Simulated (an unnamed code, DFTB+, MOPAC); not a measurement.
Size of the dipole moment: 5 cases among organics with oxygen, in D, species as SMILES. Conventions: SCC-DFTB with the Slater-Koster set that CP2K ships; spin-orbit terms left out; PM7 with its own dispersion and hydrogen-bond terms; no dispersion term unless named; non-relativistic; 6-31G* and kin with 6d, 5d where marked. Ab initio and DFT and DFTB rows: single points at B3LYP-D3(BJ) geometries (unnamed code). Semi-empirical rows: dipoles at the shared geometry.

Measured values: NIST CCCBDB, as tabulated in the package chemicals; dipoles are vibrational averages and may belong to another conformer or a mix. 

```tsv
species	atoms	measured	error of B3LYP/6-31G* (unnamed code)	error of PM7 (MOPAC)	error of SCC-DFTB (DFTB+)	error of B3LYP/STO-3G (unnamed code)	error of B3LYP/6-31G (unnamed code)
OCC=C	10	1.60	-0.01	0.30	-0.49	-0.38	0.34
C(=O)CC	10	2.52	0.01	0.44	-0.42	-0.92	0.22
O(CC)C=O	11	1.98	0.11	0.13	0.14	-0.34	0.13
COC(C)=O	11	1.72	0.06	0.22	0.05	-0.57	0.02
C(CCC)=O	13	2.72	-0.23	0.32	-0.61	-1.12	-0.01
```

```json
[
 {"level": "B3LYP/6-31G* (unnamed code)", "cases": "5", "mean signed error": "-0.012", "mean absolute error": "0.084", "median absolute error": "0.060", "largest absolute error": "0.23"},
 {"level": "PM7 (MOPAC)", "cases": "5", "mean signed error": "0.282", "mean absolute error": "0.282", "median absolute error": "0.300", "largest absolute error": "0.44"},
 {"level": "SCC-DFTB (DFTB+)", "cases": "5", "mean signed error": "-0.266", "mean absolute error": "0.342", "median absolute error": "0.420", "largest absolute error": "0.61"},
 {"level": "B3LYP/STO-3G (unnamed code)", "cases": "5", "mean signed error": "-0.666", "mean absolute error": "0.666", "median absolute error": "0.570", "largest absolute error": "1.12"},
 {"level": "B3LYP/6-31G (unnamed code)", "cases": "5", "mean signed error": "0.140", "mean absolute error": "0.144", "median absolute error": "0.130", "largest absolute error": "0.34"}
]
```

B3LYP/6-31G* lies above in 3 of 5 cases and within 0.1 D in 3; mean signed error -0.012 D, mean absolute 0.084 D (0.010 over the 2 cases of up to 10 atoms, 0.133 over the larger). These figures hold for the species listed.

How the rows were picked: cases drawn at random among the computed members of the class that have a tabulated value. The batch they came from held 29 cases of this property in the class: 21 with a tabulated value, 0 with clean coupled cluster alone, 8 with neither, which enter no statistics. The levels are drawn from those run on every case listed, the commonest habits more often. No case is left out for the size of its miss. Left out are saddle points of the reference geometry, anions that the best level run finds unbound, excited spin states, species near biochemistry, 298 K rows of species without real B3LYP wavenumbers, cases with under five habitual levels, runs that failed or that the program found above a lower state of the same kind, table entries that another table contradicts, and a share of species set aside by lot.
